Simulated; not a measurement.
Results of a calculation; reference values are marked as such.
Species: Lr I. Configuration: [Rn] 5f14 7s2 7p1 (the NIST ground configuration). Level of theory: scalar-relativistic Kohn-Sham, PBEsol, spin-polarised, spherical densities, finite nucleus; open shells are filled with parallel spins first (spin-orbit coupling, left out, can overturn this in heavy ions); Fermi nuclear charge, rms radius 5.95 fm (estimated from 0.836 A^(1/3) + 0.57 fm) (a radial shooting solver on a logarithmic mesh with Libxc functionals).

Unscreened Slater integrals over Kohn-Sham orbitals (eV). They are taken over the spin-up orbitals. Empty in this configuration: 6d.

\begin{tabular}{lr}
integral & value \\ \hline
F0(7p,7p) & 4.8302 \\
F2(7p,7p) & 2.6058 \\
F0(7p,7s) & 5.6258 \\
G1(7p,7s) & 2.8212 \\
F0(7p,5f) & 6.3079 \\
F2(7p,5f) & 0.71882 \\
G2(7p,5f) & 0.17036 \\
G4(7p,5f) & 0.14946 \\
F0(7p,6p) & 6.1843 \\
F2(7p,6p) & 1.1521 \\
G0(7p,6p) & 0.18354 \\
G2(7p,6p) & 0.24746 \\
F0(7p,6d) & 5.7507 \\
F2(7p,6d) & 2.2250 \\
G1(7p,6d) & 1.8559 \\
G3(7p,6d) & 1.2445 \\
F0(7s,7s) & 7.3120 \\
F0(7s,5f) & 9.3640 \\
G3(7s,5f) & 0.42351 \\
F0(7s,6p) & 9.0406 \\
G1(7s,6p) & 0.92943 \\
F0(7s,6d) & 7.7612 \\
G2(7s,6d) & 3.3016 \\
F0(5f,5f) & 25.098 \\
F2(5f,5f) & 12.403 \\
F4(5f,5f) & 8.1014 \\
F6(5f,5f) & 5.9530 \\
F0(5f,6p) & 18.821 \\
F2(5f,6p) & 7.9114 \\
G2(5f,6p) & 4.8217 \\
G4(5f,6p) & 3.5913 \\
F0(5f,6d) & 11.273 \\
F2(5f,6d) & 2.8641 \\
F4(5f,6d) & 1.3804 \\
G1(5f,6d) & 1.3608 \\
G3(5f,6d) & 1.0254 \\
G5(5f,6d) & 0.77289 \\
F0(6p,6p) & 16.321 \\
F2(6p,6p) & 8.8934 \\
F0(6p,6d) & 10.736 \\
F2(6p,6d) & 4.4428 \\
G1(6p,6d) & 4.5343 \\
G3(6p,6d) & 2.7954 \\
F0(6d,6d) & 8.5374 \\
F2(6d,6d) & 4.2117 \\
F4(6d,6d) & 2.6994 \\
\end{tabular}

Derived for the open shells (J is the average intra-shell exchange parameter used in DFT+U). 7p: J = F2/5 = 0.5212 eV.

Run time: the calculation behind this took 0.37 s on one thread (processor not recorded).
